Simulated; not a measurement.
C5H8, SMILES C(/C=C)=C\C.

Geometry: B3LYP-D3(BJ)/def2-SVP. The values are those of a single conformer.

Two levels are set side by side: PBE/def2-TZVPD and PBE0/def2-TZVPD. Energy differences of separate SCF runs at the same geometry; the states with an electron removed or added have multiplicity 2 and 2. Differences are taken from unrounded values.

| quantity | PBE0 |
|---|---|
| vertical ionisation energy (eV) | 8.37 |
| vertical singlet–triplet gap (eV) | 3.12 |

**Question.** What does PBE give, and how far is it from PBE0? (An estimate is asked for; the answer gives what the named calculation found.)

**Answer.** 
| quantity | PBE | PBE minus PBE0 |
|---|---|---|
| vertical ionisation energy (eV) | 8.36 | -0.01 |
| vertical singlet–triplet gap (eV) | 3.13 | 0.02 |

On these quantities the two levels nearly agree.
